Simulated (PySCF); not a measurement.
Input for PySCF:
```python
from pyscf import gto, scf, dft

mol = gto.M(
    atom='''
Te    0.000000    0.000000    0.000000
''',
    basis='3-21g',
    charge=0,
    spin=2,
    verbose=4,
)

mf = dft.UKS(mol)
mf.xc = 'pbe'
mf.kernel()
mf.analyze()
```

### Question
What HOMO energy does PBE/3-21G run with PySCF give?

### Answer
-4.90 eV

### Question
What total energy does PBE/3-21G give?

### Answer
-6584.7258 Eh

### Question
What number of basis functions does PBE/3-21G give?

### Answer
31

### Question
Predict the <S^2> from PBE/3-21G.

### Answer
2.000

The run is all-electron and non-relativistic, which shifts the total energy of an atom as heavy as Te strongly. These values belong to the state on which the SCF converged, which isn't shown to be the lowest.
